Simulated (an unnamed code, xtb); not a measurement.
Conformer energy: GFN2-xTB against PBE0 for 8 period-3 main-group species (kcal/mol; each level at its own relaxed geometries; xtb for GFN2-xTB; the unnamed code for the rest; where no basis is named, def2-TZVP; DFT functionals carry a dispersion term only where D3 is named).

```tsv
species	quantity	GFN2-xTB
C2H9NSi (SMILES CCN[SiH3]), singlet	CCN[SiH3] (C1) above CCN[SiH3] (C1) [another conformation, C–C–N–Si torsions 94° against 152°]	-0.7
C2H4OSi (SMILES OC1=C[SiH2]1), singlet	OC1=C[SiH2]1 (Cs) above OC1=C[SiH2]1 (Cs) [another conformation, H–O–C–Si torsions 180° against 0°]	-1.7
CH6F2Si2 (SMILES F[SiH2][C@H](F)[SiH3]), singlet	F[SiH2][C@H](F)[SiH3] (C1) above F[SiH2][C@H](F)[SiH3] (C1) [another conformation, F–C–Si–F torsions 176° against 77°]	-0.6
C2H9ClSi2 (SMILES [SiH3][SiH2]CCCl), singlet	[SiH3][SiH2]CCCl (C1) above [SiH3][SiH2]CCCl (C1) [another conformation, Cl–C–C–Si torsions 58° against 179°]	-0.5
C2H7ClSi (SMILES CC[SiH2]Cl), singlet	CC[SiH2]Cl (Cs) above CC[SiH2]Cl (C1) [another conformation, C–C–Si–Cl torsions 180° against 61°]	-0.4
CH9NSi2 (SMILES N[SiH2]C[SiH3]), singlet	N[SiH2]C[SiH3] (C1) above N[SiH2]C[SiH3] (C1) [another conformation, N–Si–C–Si torsions 173° against 62°]	0.5
ClH5O2Si2 (SMILES O[Si](O)([SiH3])Cl), singlet	O[Si](O)([SiH3])Cl (C1) above O[Si](O)([SiH3])Cl (C1) [another conformation, Cl–Si–O–H torsions 48/175° against 29/68°]	1.5
SiO(OH)2, singlet	O=[Si](O)O (Cs) above O=[Si](O)O (C2v) [another conformation or arrangement]	-2.2
```

### Question
Predict the sign and size of the difference between GFN2-xTB and PBE0 for these rows.

### Answer
Over these rows GFN2-xTB lies above PBE0 in 2 and below it in 6. Mean signed difference -1.12 kcal/mol (median -0.94), mean absolute 1.29 kcal/mol. Range: -3.6 (SiO(OH)2, singlet) to +0.5 (ClH5O2Si2 (SMILES O[Si](O)([SiH3])Cl), singlet); nearest: CH9NSi2 (SMILES N[SiH2]C[SiH3]), singlet.

```tsv
species	quantity	GFN2-xTB	PBE	PBE0	GFN2-xTB − PBE0
C2H9NSi (SMILES CCN[SiH3]), singlet	CCN[SiH3] (C1) above CCN[SiH3] (C1) [another conformation, C–C–N–Si torsions 94° against 152°]	-0.7	0.3	0.3	-1.0
C2H4OSi (SMILES OC1=C[SiH2]1), singlet	OC1=C[SiH2]1 (Cs) above OC1=C[SiH2]1 (Cs) [another conformation, H–O–C–Si torsions 180° against 0°]	-1.7	0.7	0.6	-2.3
CH6F2Si2 (SMILES F[SiH2][C@H](F)[SiH3]), singlet	F[SiH2][C@H](F)[SiH3] (C1) above F[SiH2][C@H](F)[SiH3] (C1) [another conformation, F–C–Si–F torsions 176° against 77°]	-0.6	0.4	0.4	-0.9
C2H9ClSi2 (SMILES [SiH3][SiH2]CCCl), singlet	[SiH3][SiH2]CCCl (C1) above [SiH3][SiH2]CCCl (C1) [another conformation, Cl–C–C–Si torsions 58° against 179°]	-0.5	1.0	0.8	-1.4
C2H7ClSi (SMILES CC[SiH2]Cl), singlet	CC[SiH2]Cl (Cs) above CC[SiH2]Cl (C1) [another conformation, C–C–Si–Cl torsions 180° against 61°]	-0.4	0.1	0.1	-0.5
CH9NSi2 (SMILES N[SiH2]C[SiH3]), singlet	N[SiH2]C[SiH3] (C1) above N[SiH2]C[SiH3] (C1) [another conformation, N–Si–C–Si torsions 173° against 62°]	0.5	0.3	0.3	+0.2
ClH5O2Si2 (SMILES O[Si](O)([SiH3])Cl), singlet	O[Si](O)([SiH3])Cl (C1) above O[Si](O)([SiH3])Cl (C1) [another conformation, Cl–Si–O–H torsions 48/175° against 29/68°]	1.5	1.0	1.0	+0.5
SiO(OH)2, singlet	O=[Si](O)O (Cs) above O=[Si](O)O (C2v) [another conformation or arrangement]	-2.2	1.4	1.4	-3.6
```

Energies are electronic, between relaxed structures, without zero-point terms. PBE0 is itself an approximate functional, so these are differences between two approximations. How the rows were picked: each rests on the lowest structure that PBE0 found for a species, and only if it has the bonds drawn (isomer and cluster sets apart). 99 such values of this class stand on points that pass the checks (modes over 15 cm⁻¹, clear bonding, no singlet with degenerate open orbitals and, where defined, T1 under 0.022 for singlets or 0.03 for open shells and <S²> within 0.1 of the pure value); species with a large T1 in CCSD(T) are not taken. For 25 of them GFN2-xTB reaches like points (same bonds, angles within 12°, torsions within 30°, angle sums at three-coordinate atoms within 8°) that pass too; the other 74 are left out, so the spread may be understated. These 8, one a species, are a random draw from those not tabulated elsewhere. Differences are taken before rounding.
